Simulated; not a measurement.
Species: Og. Configuration: [Rn] 5f14 6d10 7s2 7p6 (a chosen configuration; the ground configuration is not known). All-electron calculation, scalar-relativistic Kohn-Sham, SOGGA, spin-polarised, spherical densities, point nucleus. Program: a radial shooting solver on a logarithmic mesh with Libxc functionals.

Normalised radial functions P(r) = r R(r), r in bohr:

r               7p
0.0005003   0.0010
0.0008021   0.0021
0.001286    0.0042
0.002062    0.0083
0.003305    0.0162
0.005299    0.0304
0.008564    0.0534
0.01373     0.0806
0.02201     0.0908
0.03529     0.0398
0.05657    -0.0793
0.0907     -0.1043
0.1454      0.1047
0.235       0.0823
0.3767     -0.2287
0.604       0.1353
0.9683      0.2669
1.552      -0.4327
2.489      -0.6908
3.99       -0.3539
6.448      -0.0711

7p: eigenvalue -7.042 eV, 5 radial nodes at r = 0.0420, 0.119, 0.262, 0.540, 1.18 bohr, <r> = 2.69 bohr, 90 % of the charge inside 3.98 bohr.

Cost: the run behind this took 0.74 s on one thread (processor not recorded).
